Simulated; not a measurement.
A nudged elastic band was laid between two geometries of H$_{4}$NSSbSi (8 atoms, charge 0, multiplicity 1).

Method: RKS B3LYP-D4/def2-SVPD.

- movable images: 5
- climbing image: yes
- spring: 5.0 eV/Å²
- optimiser: quadratic models (default)
- start path: IDPP
- force threshold: 0.05 eV/Å
- iteration limit: 49
- end points: relaxed

First end point:

```xyz
8
Properties=species:S:1:pos:R:3
N -0.794 1.745 0.289
Sb 1.087 1.080 -0.244
Si 0.685 -1.406 0.177
S 0.601 -0.861 -1.883
H -1.206 2.422 -0.348
H -1.488 1.044 0.530
H 1.806 -2.284 0.602
H -0.598 -1.797 0.821
```

Last end point:

```xyz
8
Properties=species:S:1:pos:R:3
N -0.790 1.750 0.288
Sb 1.088 1.075 -0.243
Si 0.681 -1.410 0.176
S 0.598 -0.865 -1.883
H -1.488 1.052 0.529
H -1.199 2.429 -0.348
H 1.803 -2.285 0.604
H -0.601 -1.803 0.821
```

Q: Which bonds break or form, and what moves?

A: No bond is made or broken. The height of N1 over the plane of its neighbours goes from 0.31 to -0.31 Å. The two ends are copies of one structure, up to a mirror image or an exchange of like atoms.

Q: Give the energies along the band, and the barrier.

A: It converged. The highest image is number 2 of 0 to 6, 0.152 eV above the ends, which have the same energy within 2 meV. A vibrational analysis at the climbing image gives one clearly imaginary mode, 133i cm⁻¹: a first-order saddle point.

```json
{"image": "0", "path coordinate (Å)": "0.00", "energy (eV)": "0.000", "height of N1 over the plane of its neighbours (Å)": "0.31"}
{"image": "1", "path coordinate (Å)": "0.91", "energy (eV)": "0.090", "height of N1 over the plane of its neighbours (Å)": "0.36"}
{"image": "2", "path coordinate (Å)": "1.82", "energy (eV)": "0.152", "height of N1 over the plane of its neighbours (Å)": "0.38"}
{"image": "3", "path coordinate (Å)": "2.34", "energy (eV)": "0.144", "height of N1 over the plane of its neighbours (Å)": "0.35"}
{"image": "4", "path coordinate (Å)": "2.86", "energy (eV)": "0.124", "height of N1 over the plane of its neighbours (Å)": "0.31"}
{"image": "5", "path coordinate (Å)": "3.38", "energy (eV)": "0.055", "height of N1 over the plane of its neighbours (Å)": "-0.19"}
{"image": "6", "path coordinate (Å)": "3.90", "energy (eV)": "0.000", "height of N1 over the plane of its neighbours (Å)": "-0.31"}
```

Q: What is the geometry of the highest image?

A: 
```xyz
8
Properties=species:S:1:pos:R:3
N -0.828 1.832 0.239
Sb 1.138 1.117 0.155
Si 0.657 -1.408 0.015
S 0.808 -0.360 -1.862
H -1.444 1.299 -0.374
H -1.224 1.803 1.178
H 1.694 -2.450 0.238
H -0.708 -1.889 0.356
```

Q: What are the harmonic wavenumbers there?

A: 133i, 141, 149, 283, 299, 442, 498, 519, 598, 629, 647, 840, 935, 1513, 2213, 2237, 3482, 3588 cm⁻¹.

Run time: 6 min on 2 threads of Arm Neoverse V2, on a shared host, peak memory 0.4 GiB.
